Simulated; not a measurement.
Program: an electronic-structure code. Geometries: PBE0-D4/def2-TZVP. ΔE: electronic, gas phase. CBS: MP2 limit from def2 TZ/QZ plus the TZ coupled-cluster correction, frozen cores. This one scheme is used for every species, atoms too. For atomizations the MP2-based limit and the directly extrapolated one differ by several kJ/mol either way, and by 10 to 25 for some Ge, Se and Sn compounds, so smaller differences from it don't rank the levels. Functionals use def2-TZVPP. B3LYP here is the variant with VWN-RPA as its local correlation; programs differ in this. HSE06 is defined as in plane-wave codes. No spin–orbit coupling; open shells (•) take unrestricted orbitals. Spin–orbit coupling would lower the free atoms: a little for C, Cl; clearly for Ge. For Ge outer-core shells are correlated without core-valence functions, so the limit isn't a true one: a few kJ/mol of doubt a bond, and 10 to 20 or more in all where bonds break to atoms. Scalar relativity is left out up to krypton. Each species was taken in one conformer, which may not be the lowest.

Reaction (atomization): `C=C[CH2][Ge]([Cl])([Cl])[CH2]C=C` → 6 C• + 2 Cl• + Ge• + 10 H•

```csv
level,ΔE (kcal/mol),difference from CCSD(T)/CBS
LDA (SPW92),2067.8,255.5
PBE-D4,1854.6,42.3
revPBE-D4,1811.8,-0.5
r2SCAN-D4,1821.2,8.9
B97M-V,1821.5,9.2
PBE0-D4,1828.9,16.6
B3LYP-D4,1808.4,-3.9
r2SCAN0-D4,1799.2,-13.1
HSE06-D4,1830.1,17.8
BHLYP-D4,1764.6,-47.7
CAM-B3LYP-D4,1812.7,0.4
ωB97M-V,1815.1,2.8
B2PLYP,1790.9,-21.4
PBE-QIDH,1815.1,2.8
PBE,1840.6,28.3
revPBE,1774.0,-38.3
BLYP,1772.4,-39.9
r2SCAN,1817.3,5.0
PBE0,1816.7,4.4
B3LYP,1786.0,-26.3
r2SCANh,1807.9,-4.4
r2SCAN0,1794.6,-17.7
HSE06,1818.5,6.2
BHLYP,1746.7,-65.6
CAM-B3LYP,1800.0,-12.3
LC-ωPBE,1803.2,-9.1
HF/def2-SVP,1368.5,-443.8
MP2/def2-SVP,1753.1,-59.2
CCSD/def2-SVP,1709.0,-103.3
CCSD(T)/def2-SVP,1729.7,-82.6
HF/def2-TZVPP,1351.1,-461.2
MP2/def2-TZVPP,1805.9,-6.4
SCS-MP2/def2-TZVPP,1788.1,-24.2
CCSD/def2-TZVPP,1743.3,-69.0
HF/def2-QZVPP,1351.6,-460.7
MP2/def2-QZVPP,1828.8,16.5
SCS-MP2/def2-QZVPP,1814.1,1.8
HF/CBS(def2),1351.7,-460.6
MP2/CBS(def2),1845.6,33.3
CCSD/CBS(def2),1783.0,-29.3
CCSD(T)/CBS,1812.3,0
```

Largest T1 diagnostic among the species: 0.010.

Leaving LDA and LC-ωPBE aside and taking each functional with its dispersion term where it has one, the values spread over 90.0 kcal/mol, from BHLYP-D4 to PBE-D4. LDA lies +227.2 kcal/mol from PBE without D4, its usual overbinding. At CCSD(T), def2-SVP lies −82.6 kcal/mol from the extrapolated value and def2-TZVPP −39.6 kcal/mol: correlation converges slowly with the basis, and small sets miss more of it in the bonded molecule than in its fragments.

Wall times of runs on species here (19 atoms): revPBE-D4/def2-TZVPP single point, 2.6 s; PBE-D4/def2-TZVPP single point, 3 s; CCSD(T)/def2-SVP single point, 3.5 s; B3LYP-D4/def2-TZVPP single point, 3.7 s; MP2/def2-QZVPP single point, 8 s; CCSD(T)/def2-TZVPP single point, 41 s. They ran on one NVIDIA H100 GPU, with 4 threads of AMD EPYC 7R13. The hosts and some GPUs were shared with other jobs. The program was a development build.
